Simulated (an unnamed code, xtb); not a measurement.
One start, two levels: C4H5Si (intended: SMILES [C]1=C[SiH2]C=C1), positions of Si3 and C5 exchanged.

```xyz
10

C     -1.1699    -0.7283     0.6895
C     -1.4399     0.3289    -0.0281
Si     0.1816    -1.2030     0.8319
C      1.1022    -0.4735     0.1792
C      0.2585     0.9590    -0.7215
H     -2.4013     0.7711    -0.2044
H      0.5969     2.2812    -0.1989
H      0.3190     0.8670    -2.1788
H      2.1521    -0.7229     0.2061
H      0.4007    -2.0794     1.4251
```
Charge 0, spin multiplicity 2.

With GFN2-xTB in xtb the first stationary point (minimum) lies 25.64 eV below the start; Si3 and C5 stay exchanged, giving an isomer (relative to the intended structure: lost C1–C5, C2–Si3, Si3–H7, Si3–H8 …; formed C1–Si3, C2–C5, Si3–H10, C5–H7 …); point group C1.

### Question
What does B3LYP (VWN5)/def2-TZVP, unrestricted (unnamed code) give from the same start?

### Answer
The same connectivity as with GFN2-xTB: the first stationary point (minimum) lies 14.93 eV below the start; Si3 and C5 stay exchanged (relative to the intended structure: lost C1–C5, C2–Si3, Si3–H7, Si3–H8 …; formed C1–Si3, C2–C5, Si3–H10, C5–H7 …); point group Cs.
Bond lengths (Å): C1–C2 1.326, C1–Si3 1.828, C2–C5 1.525, C2–H6 1.086, Si3–C4 1.719, Si3–H10 1.469, C4–C5 1.514, C4–H9 1.079, C5–H7 1.099, C5–H8 1.099; angles (°): C2–C1–Si3 109.9, C1–C2–C5 114.7, C1–C2–H6 126.1, C5–C2–H6 119.2, C1–Si3–C4 96.4, C1–Si3–H10 128.2, C4–Si3–H10 135.4, Si3–C4–C5 107.3, Si3–C4–H9 133.0, C5–C4–H9 119.7, C2–C5–C4 111.7, C2–C5–H7 108.4, C2–C5–H8 108.4, C4–C5–H7 111.2 (the first ones only). GFN2-xTB: This xTB method has no spin polarisation; the multiplicity only sets the occupations.
B3LYP (VWN5): Another start of this set ends 1.09 eV lower at this level (the intended structure, SMILES [C]1=C[SiH2]C=C1; Cs).
B3LYP (VWN5): <S²> = 0.76. Bonds are judged by distance (1.2 times the sum of covalent radii, 1.32 for bridging hydrogen, 1.5 where pieces are held stiffly; atoms across a flat four-ring of two O, N, S or halogen bridges, and doubly bridged s-block atoms, are not joined).
